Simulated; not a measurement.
Program: an electronic-structure code. Geometries: PBE0-D4/def2-TZVP. ΔE: electronic, gas phase. CCSD(T)/CBS is the MP2 limit (def2-TZVPP, def2-QZVPP) plus CCSD(T) − MP2 in def2-TZVPP, frozen cores. DFT in def2-TZVPP. One conformer a species, not always the lowest.

Consider the substitution at a C–Si bond: `C[Si](N)(F)P` + `FC1N[SiH2]1` → `CN1[SiH2]C1F` + `N[SiH](F)P`.

| level | ΔE (kcal/mol) | difference from CCSD(T)/CBS |
| --- | --- | --- |
| PBE-D4 | 16.8 | -1.0 |
| r2SCAN-D4 | 18.1 | 0.3 |
| PBE0-D4 | 17.3 | -0.5 |
| ωB97X-V | 16.9 | -0.9 |
| ωB97M-V | 18.2 | 0.4 |
| PBE | 16.5 | -1.3 |
| r2SCAN | 18.0 | 0.2 |
| PBE0 | 17.0 | -0.8 |
| HF/def2-TZVPP | 15.3 | -2.5 |
| MP2/def2-TZVPP | 17.5 | -0.3 |
| CCSD/def2-TZVPP | 17.1 | -0.7 |
| HF/def2-QZVPP | 15.2 | -2.6 |
| MP2/def2-QZVPP | 17.9 | 0.1 |
| SCS-MP2/def2-QZVPP | 16.7 | -1.1 |
| MP2/CBS(def2) | 18.1 | 0.3 |
| CCSD/CBS(def2) | 17.7 | -0.1 |
| CCSD(T)/CBS | 17.8 | 0 |

Largest T1 diagnostic among the species: 0.013.

In def2-TZVPP, CCSD(T) changes the Hartree–Fock value by +1.9 kcal/mol (the triples alone add +0.1 kcal/mol) and MP2 changes it by +2.3 kcal/mol.

CCSD(T)/CBS has its own doubt, a few kJ/mol and more with outer-core shells, so smaller differences from it don't rank the levels.

Wall times of runs on species here (8 to 12 atoms): PBE-D4/def2-TZVPP single point (4 runs), 2.4 to 6 s each; wB97X-V/def2-TZVPP single point (4 runs), 7.5 to 22 s each; MP2/def2-QZVPP single point (4 runs), 16 to 36 s each; CCSD(T)/def2-TZVPP single point (4 runs), 60 s to 2.9 min each. They ran on 2 to 4 threads of various Arm Neoverse processors. The hosts were shared, and the program was a development build.
